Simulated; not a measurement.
Reactions of `O=C[SiH](F)[SiH3]`.

Calculated with an electronic-structure code (gas phase, PBE0-D4/def2-TZVP geometries, no zero-point term in ΔE). CCSD(T)/CBS adds triple-zeta CCSD(T) − MP2 to the extrapolated MP2 energy (def2 sets, frozen cores). This one scheme is used for every species. Functionals use def2-TZVPP. B3LYP here is the variant with VWN-RPA as its local correlation; programs differ in this. For Ge, Sc outer-core shells are correlated without core-valence functions, which leaves a few kJ/mol of doubt a bond. Scalar relativity is left out up to krypton. One conformer a species, not always the lowest.

```csv
reaction,ωB97X-V (eV),MP2/CBS(def2) (eV),B2PLYP (eV),B3LYP-D4 (eV)
`O=C[SiH](F)[SiH3]` + `N[SiH](O)F` → `O[SiH](F)N[SiH3]` + `O=C[SiH2]F`,-0.53,-0.65,-0.58,-0.53
`O=C[SiH](F)[SiH3]` + `CC1N[SiH2]1` → `CC1[SiH2]N1[SiH3]` + `O=C[SiH2]F`,-0.69,-0.85,-0.75,-0.71
`O=C[SiH](F)[SiH3]` + CH₃OH → `COC=O` + `F[SiH2][SiH3]`,-0.79,-0.72,-0.78,-0.74
`O=C[SiH](F)[SiH3]` + `[SiH3][GeH3]` → `[SiH3][SiH2][GeH3]` + `O=C[SiH2]F`,-0.08,-0.14,-0.09,-0.07
`O=C[SiH](F)[SiH3]` + `CNC=N` → `CN(C=N)C=O` + `F[SiH2][SiH3]`,-0.72,-0.73,-0.71,-0.69
`O=C[SiH](F)[SiH3]` + `[OH][Sc]([Cl])[Cl]` → `[SiH3][O][Sc]([Cl])[Cl]` + `O=C[SiH2]F`,-1.08,-1.25,-1.19,-1.11
`O=C[SiH](F)[SiH3]` + `N[SiH3]` → `N[SiH2][SiH](F)[SiH3]` + `C=O`,-0.09,-0.05,-0.05,-0.09
`O=C[SiH](F)[SiH3]` + `C[O][GeH]([OH])[Cl]` → `C[O][GeH]([Cl])[O][SiH3]` + `O=C[SiH2]F`,-1.04,-1.17,-1.09,-1.06
`O=C[SiH](F)[SiH3]` + `C[SiH3]` → `C[SiH2][SiH](F)[SiH3]` + `C=O`,-0.13,-0.11,-0.08,-0.12
`O=C[SiH](F)[SiH3]` + `OB(O)[SiH3]` → `OB([SiH3])O[SiH3]` + `O=C[SiH2]F`,-1.03,-1.15,-1.08,-1.03
```

Question: Give the CCSD(T)/CBS values in the same order. (Best estimate.)

Answer: the program gave: -0.57, -0.73, -0.69, -0.11, -0.67, -1.17, -0.09, -1.09, -0.13, -1.06 eV.

Largest T1 diagnostic: 0.015, for `C=O`.

Wall times of runs on species here (4 to 14 atoms): PBE0-D4/def2-TZVPP single point (24 runs), 0.35 to 6 s each on 2 to 4 threads, plus one NVIDIA H100 GPU for 2 of the runs; PBE0-D4/def2-TZVP vibrational analysis (16 runs), 4 s to 3.3 min each on 2 to 4 threads. They ran on various AMD EPYC, Arm Neoverse and Intel Xeon processors (where recorded). Some hosts and some GPUs were shared, so the times are rough. The program was a development build.
